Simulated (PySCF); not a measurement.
Isomers of C3H13NO2Si3, mass 179.025 u with the commonest isotopes. Method used: PBE0/pcSseg-1 in PySCF (dipole) on a GFN2-xTB geometry, gas phase. One conformer each, none proved a minimum here; rigid rotors.

Task: Order these by radius of gyration √(Σ m r²/M), largest first.
A. `[CH2:1]=[C:2]([O:3][SiH3:4])[Si@@H:5]([OH:6])[SiH2:7][NH:8][CH3:9]` with C1–C2–O3–Si4 1°, C1–C2–Si5–O6 121°, C2–Si5–O6–H 58°, C2–Si5–Si7–N8 -30°, Si5–Si7–N8–C9 176°
B. `[CH3:1][CH2:2][O:3][C:4](=[O:5])[SiH2:6][N:7]([SiH3:8])[SiH3:9]` with C1–C2–O3–C4 160°, C2–O3–C4–O5 1°, O3–C4–Si6–N7 180°, C4–Si6–N7–Si8 6°
C. `[CH3:1][Si@:2]1([CH2:3][NH:4][SiH3:5])[CH2:6][O:7][SiH2:8][O:9]1` with C1–Si2–C3–N4 176°, Si2–C3–N4–Si5 157°
D. `[CH3:1][O:2][CH2:3][C:4](=[O:5])[SiH2:6][N:7]([SiH3:8])[SiH3:9]` with C1–O2–C3–C4 -89°, O2–C3–C4–O5 162°, C3–C4–Si6–N7 -175°, C4–Si6–N7–Si8 10°

Result: B (2.714 Å), D (2.527 Å), A (2.474 Å), C (2.440 Å).

Task: Order these by dipole moment, largest first.
A. `[CH3:1][CH2:2][O:3][C:4](=[O:5])[SiH2:6][N:7]([SiH3:8])[SiH3:9]` with C1–C2–O3–C4 160°, C2–O3–C4–O5 1°, O3–C4–Si6–N7 180°, C4–Si6–N7–Si8 6°
B. `[CH3:1][Si@:2]1([CH2:3][NH:4][SiH3:5])[CH2:6][O:7][SiH2:8][O:9]1` with C1–Si2–C3–N4 176°, Si2–C3–N4–Si5 157°
C. `[CH2:1]=[C:2]([O:3][SiH3:4])[Si@@H:5]([OH:6])[SiH2:7][NH:8][CH3:9]` with C1–C2–O3–Si4 1°, C1–C2–Si5–O6 121°, C2–Si5–O6–H 58°, C2–Si5–Si7–N8 -30°, Si5–Si7–N8–C9 176°
D. `[CH3:1][NH:2][SiH2:3][C:4](=[O:5])[Si@H:6]([OH:7])[CH2:8][SiH3:9]` with C1–N2–Si3–C4 -168°, N2–Si3–C4–O5 -143°, Si3–C4–Si6–O7 -26°, C4–Si6–O7–H 22°, C4–Si6–C8–Si9 164°

Result: D (3.29 D), C (2.73 D), A (2.42 D), B (1.60 D).

Task: Order these by rotational constant C, smallest first.
A. `[CH3:1][CH2:2][O:3][C:4](=[O:5])[SiH2:6][N:7]([SiH3:8])[SiH3:9]` with C1–C2–O3–C4 160°, C2–O3–C4–O5 1°, O3–C4–Si6–N7 180°, C4–Si6–N7–Si8 6°
B. `[CH3:1][Si@:2]1([CH2:3][NH:4][SiH3:5])[CH2:6][O:7][SiH2:8][O:9]1` with C1–Si2–C3–N4 176°, Si2–C3–N4–Si5 157°
C. `[CH2:1]=[C:2]([O:3][SiH3:4])[Si@@H:5]([OH:6])[SiH2:7][NH:8][CH3:9]` with C1–C2–O3–Si4 1°, C1–C2–Si5–O6 121°, C2–Si5–O6–H 58°, C2–Si5–Si7–N8 -30°, Si5–Si7–N8–C9 176°
D. `[CH3:1][NH:2][SiH2:3][C:4](=[O:5])[Si@H:6]([OH:7])[CH2:8][SiH3:9]` with C1–N2–Si3–C4 -168°, N2–Si3–C4–O5 -143°, Si3–C4–Si6–O7 -26°, C4–Si6–O7–H 22°, C4–Si6–C8–Si9 164°
E. `[CH3:1][O:2][CH2:3][C:4](=[O:5])[SiH2:6][N:7]([SiH3:8])[SiH3:9]` with C1–O2–C3–C4 -89°, O2–C3–C4–O5 162°, C3–C4–Si6–N7 -175°, C4–Si6–N7–Si8 10°

Result: A (387.7 MHz), D (397.2 MHz), E (456.5 MHz), C (505.6 MHz), B (520.2 MHz).

```
                        SMILES  point group  Ia (u·Å²)  Ib (u·Å²)  Ic (u·Å²)      κ  μa (D)  μb (D)  μc (D)
 CCOC(=O)[SiH2]N([SiH3])[SiH3]           C1     217.40    1115.83    1303.58  -0.93    2.14    1.14    0.03
C=C(O[SiH3])[Si@@H](O)[SiH2]NC           C1     494.76     697.58     999.60  -0.15    1.53    2.25    0.22
   C[Si@]1(CN[SiH3])CO[SiH2]O1           C1     362.37     798.70     971.47  -0.74    0.05    1.60    0.07
 COCC(=O)[SiH2]N([SiH3])[SiH3]           C1     298.32     880.54    1106.98  -0.81    2.50    1.08    0.55
 CN[SiH2]C(=O)[Si@H](O)C[SiH3]           C1     310.75    1038.75    1272.38  -0.85    2.52    1.97    0.77
```

Time and hardware: 5 timed runs behind this (PBE0/pcSseg-1 NMR shielding; inputs of 22 atoms) took 92 s to 3.6 min of wall time each (median 1.9 min), on one thread of various Arm Neoverse and Intel Xeon processors. The hosts were shared with other jobs.
